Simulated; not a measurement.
A geometry optimisation of C3H8B2O with B3LYP-D3(BJ)/def2-SVP

The starting geometry of this gas-phase singlet was optimised with GFN2-xTB; its bonds are those of `B[C@@H]1CO[C@@H]1B`.

```csv
atom,x (Å),y (Å),z (Å)
C,1.7562,0.4329,-0.0714
C,1.1669,1.4408,0.9252
C,0.2649,0.3800,-0.6137
B,2.1641,-0.9994,0.3924
B,-0.3714,-1.0500,-0.6249
O,-0.1517,1.3066,0.4059
H,1.9064,-1.3702,1.4698
H,2.7152,-1.7055,-0.3566
H,2.4224,0.8951,-0.8000
H,1.5357,2.4680,0.8223
H,1.2162,1.1419,1.9766
H,0.2161,0.8734,-1.5954
H,-1.1334,-1.3685,0.1976
H,-0.0624,-1.7784,-1.4832
```

Task: Predict what becomes of its bonds when it is optimised with B3LYP-D3(BJ)/def2-SVP.

Result: New bonds form, giving a structure with H7 bridging B5 and B4, given below by its coordinates. Distances that change by over a tenth: B4–H7 (1.17 → 1.29 Å), B5–H7 (3.11 → 1.45 Å). Contacts that close: C3–B4 (2.55 → 1.77 Å), B4–B5 (2.73 → 1.83 Å).

The energy falls by 0.40 eV over 33 steps:

```json
{"step": "1", "E − E(last) (eV)": "0.402"}
{"step": "5", "E − E(last) (eV)": "0.240"}
{"step": "8", "E − E(last) (eV)": "0.220"}
{"step": "12", "E − E(last) (eV)": "0.211"}
{"step": "15", "E − E(last) (eV)": "0.197"}
{"step": "19", "E − E(last) (eV)": "0.189"}
{"step": "22", "E − E(last) (eV)": "0.182"}
{"step": "26", "E − E(last) (eV)": "0.023"}
{"step": "29", "E − E(last) (eV)": "0.001"}
{"step": "33", "E − E(last) (eV)": "0.000"}
```

Final geometry (Å):

```xyz
14

C     1.9987    0.6213    0.1020
C     1.1733    1.5377    0.9875
C     0.5345    0.2868   -0.5921
B     1.7616   -0.8653   -0.0403
B    -0.0055   -1.2698   -0.2652
O    -0.0625    1.1499    0.3852
H     0.9932   -1.5488    0.7426
H     2.4073   -1.4814   -0.8392
H     2.8104    1.0427   -0.4984
H     1.3782    2.6126    0.8348
H     1.1999    1.3217    2.0697
H     0.3936    0.5952   -1.6373
H    -0.9518   -1.1764    0.4710
H     0.0143   -2.1594   -1.0756
```

No frequencies were run, so the end isn't proven a minimum. Run with an electronic-structure code, 85 s on 2 threads of Intel(R) Xeon(R) 6975P-C (Granite Rapids), on a shared host.
